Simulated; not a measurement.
Values are calculated unless marked as measured or tabulated.
Fr10+, 77 electrons, occupied as [Xe] 4f14 5d7 6s2 (not the ground configuration). Level of theory: Dirac Kohn-Sham, LDA (Slater exchange, Perdew-Wang correlation), spin-unpolarised, spherical densities, point nucleus; open shells fill j = l - 1/2 first (a radial shooting solver on a logarithmic mesh with Libxc functionals).

Spin-orbit splittings of the eigenvalues, e(l+1/2) - e(l-1/2), with zeta = 2 splitting/(2l+1) and mean radii in bohr:

shell,occ.,splitting (eV),zeta (eV),<r> j=l-1/2,<r> j=l+1/2
2p,6,2907,1938,0.05012,0.05968
3p,6,659.8,439.9,0.1506,0.1680
3d,10,137.6,55.03,0.1453,0.1505
4p,6,167.5,111.6,0.3494,0.3849
4d,10,31.19,12.48,0.3846,0.3955
4f,14,7.684,2.195,0.3927,0.3983
5p,6,38.04,25.36,0.7739,0.8485
5d,7,5.829,2.332,0.9524,0.9766
5f,0,0.8703,0.2487,1.281,1.294
6p,0,10.21,6.806,1.578,1.695

Time and hardware: the run behind this needed 0.18 s on one thread (processor not recorded).
